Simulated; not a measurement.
Values are calculated unless marked as measured or tabulated.
Bh X, 98 electrons, occupied as [Rn] 5f12.

Level of theory: Dirac Kohn-Sham, PBE, spin-unpolarised, spherical densities, finite nucleus; open shells fill j = l - 1/2 first; Fermi nuclear charge, rms radius 5.97 fm (estimated from 0.836 A^(1/3) + 0.57 fm) (a radial shooting solver on a logarithmic mesh with Libxc functionals).

Energy parts (eV):
part                       energy
total                 -1136677.06
kinetic                1546824.79
electron-nucleus      -3064351.84
Hartree                 398141.20
exchange-correlation    -17291.21

Orbitals (lengths in bohr, moments of r in powers of bohr; <r^-3> diverges for s and p1/2; r(max) is where P^2 peaks):
| orbital | occ. | eigenvalue (eV) | r(max) | <r> | <r^-3> |
|---|---|---|---|---|---|
| 1s1/2 | 2 | -169386.0 | 0.005945 | 0.01070 | - |
| 2s1/2 | 2 | -33773.14 | 0.03779 | 0.04394 | - |
| 2p1/2 | 2 | -32832.76 | 0.02538 | 0.03454 | - |
| 2p3/2 | 4 | -24442.60 | 0.03652 | 0.04705 | 62090 |
| 3s1/2 | 2 | -9027.267 | 0.1081 | 0.1157 | - |
| 3p1/2 | 2 | -8575.114 | 0.09875 | 0.1074 | - |
| 3p3/2 | 4 | -6567.968 | 0.1204 | 0.1297 | 16500 |
| 3d3/2 | 4 | -5859.024 | 0.09142 | 0.1108 | 2980 |
| 3d5/2 | 6 | -5496.726 | 0.09685 | 0.1171 | 2063 |
| 4s1/2 | 2 | -2604.570 | 0.2393 | 0.2487 | - |
| 4p1/2 | 2 | -2387.284 | 0.2338 | 0.2446 | - |
| 4p3/2 | 4 | -1825.986 | 0.2739 | 0.2859 | 4729 |
| 4d3/2 | 4 | -1486.164 | 0.2600 | 0.2779 | 827.9 |
| 4d5/2 | 6 | -1391.226 | 0.2706 | 0.2893 | 553.9 |
| 4f5/2 | 6 | -944.1559 | 0.2229 | 0.2694 | 148.2 |
| 4f7/2 | 8 | -916.7740 | 0.2274 | 0.2747 | 135.4 |
| 5s1/2 | 2 | -741.7435 | 0.4802 | 0.4966 | - |
| 5p1/2 | 2 | -647.4072 | 0.4864 | 0.5070 | - |
| 5p3/2 | 4 | -492.2711 | 0.5632 | 0.5896 | 1302 |
| 5d3/2 | 4 | -354.1523 | 0.5867 | 0.6297 | 202.8 |
| 5d5/2 | 6 | -331.4207 | 0.6091 | 0.6553 | 133.0 |
| 5f5/2 | 6 | -171.2268 | 0.6714 | 0.7810 | 25.06 |
| 5f7/2 | 6 | -166.7549 | 0.6843 | 0.7975 | 22.54 |
| 6s1/2 | 2 | -224.9996 | 0.9624 | 1.017 | - |
| 6p1/2 | 2 | -191.8514 | 1.015 | 1.084 | - |
| 6p3/2 | 4 | -158.2835 | 1.186 | 1.264 | 277.8 |
| 6d3/2 | 0 | -115.9025 | 1.368 | 1.483 | 35.55 |
| 6d5/2 | 0 | -111.9189 | 1.420 | 1.536 | 23.57 |
| 7s1/2 | 0 | -101.0559 | 1.920 | 1.963 | - |

The highest occupied level is 6p3/2 at -158.28 eV. For comparison, the ionisation energy in NIST's Atomic Spectra Database is 178 eV (theoretical). In exact Kohn-Sham theory the highest level is minus the ionisation energy, but local and semilocal functionals leave it too shallow, through self-interaction and a potential that decays too fast; potentials with the right tail come closer. The density falls to 0.001 e/bohr^3 at r = 2.56 bohr. The electron density at the nucleus is 2.244e+07 e/bohr^3.

Beside tabulated values, note that spin-unpolarised runs miss the spin-polarisation part of the exchange energy of open shells.

Time and hardware: the run behind this took 0.26 s on one thread (processor not recorded).
